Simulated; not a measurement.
# Energy profile

The step: CH₅GaOS ([CH3][Ga]([OH])[SH]) → CH₃GaS ([CH3][Ga][S]) + H₂O (still joined by a long Ga–O bond); bonds formed: O2–H4; bonds broken: S3–H4; bonds weakened to dative contacts: Ga1–O2 (atoms numbered as in the saddle structure below).

Ga1  (-0.455, -0.381, -0.047)
O2  (-0.399, 0.946, -1.490)
S3  (-1.963, -1.286, -1.225)
H4  (-1.242, 0.069, -1.855)
C5  (0.747, -0.146, 1.455)
H6  (0.367, 1.077, -2.059)
H7  (1.782, -0.231, 1.118)
H8  (0.603, 0.848, 1.881)
H9  (0.560, -0.897, 2.222)
(Å)

Electronic energies by CCSD(T) at an estimated basis limit (MP2 extrapolated from triple and quadruple zeta, plus CCSD(T) − MP2 in triple zeta), on PBE0-D4/def2-TZVP structures; CH$_{5}$GaOS, closed shell; no counterpoise correction. Basis: def2-TZVPP and def2-QZVPP; cores frozen in the correlated methods. Filled d shells of the heavier atoms are correlated. The def2 sets are not built for correlating such inner shells, so the correlated values are less sure here. Extrapolation: Hartree–Fock as exp(−7.88 √X), correlation as X^−2.97.

(1) Give the profile in eV, counted from the start structure. (An estimate is asked for; the value comes from the calculation.)

No T1 diagnostic of these runs exceeds 0.017.

Results:

(1) Computed:
```tsv
point	eV
start structure	0.000
saddle	1.247
end structure	0.769
separated: CH$_{3}$GaS (linked as [CH3][Ga][S]; Ga1, S3, C5, H7, H8, H9; singlet) + H$_{2}$O (O2, H4, H6; singlet)	1.252
```

For scale, one of the runs: CCSD(T)/def2-TZVPP, 222 basis functions, launched by `dft run in.yaml --threads 4 --pin off --events-out ev --progress --plain --max-ram 9574MiB`. The run took 3.6 min on 4 CPU threads of an AMD EPYC (shared host), with 3.4 GiB of host memory at its peak.
